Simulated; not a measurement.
Species: C4H5N, charge 0, singlet. C4H5N (SMILES C1C(C1)C#N).
B3LYP-D3(BJ)/def2-TZVP minimum from the program:
```xyz
10

N      2.2268    -0.3134    -0.1164
C      1.1278    -0.1654     0.1937
C     -0.2436     0.0196     0.5676
C     -1.3351    -0.5560    -0.3127
C     -1.1252     0.9212    -0.2737
H     -0.4149     0.0158     1.6357
H     -1.0197    -1.0929    -1.1956
H     -2.1933    -0.9734     0.1946
H     -0.6663     1.3939    -1.1299
H     -1.8370     1.5341     0.2608
```

Atomisation energy term by term, kcal/mol (programs: the program). Open shells are spin-unrestricted; no spin-orbit coupling. Correlated methods leave the cores frozen. Rows without X2C or -DK are non-relativistic. CBS(X,Y): correlation extrapolated as X^-3, Hartree-Fock from the larger set. A bracket is a step between two methods taken in the basis named. 'core' is core correlation in cc-pwCVTZ, 'X2C' scalar relativity in cc-pVTZ-DK, both at CCSD(T). Where a partner has so few electrons that a lower coupled-cluster level is exact, that level stands in.

```
term                               basis  kcal/mol
------------------  --------------------  --------
Hartree-Fock                     cc-pVQZ    753.87
CCSD correlation    CBS(cc-pVTZ,cc-pVQZ)    273.36
(T)                 CBS(cc-pVTZ,cc-pVQZ)     21.25
CCSDT(Q) - CCSD(T)               cc-pVDZ      0.91
core correlation               cc-pwCVTZ      5.27
scalar relativity        X2C, cc-pVTZ-DK     -0.81
sum: De                                     1053.8
```
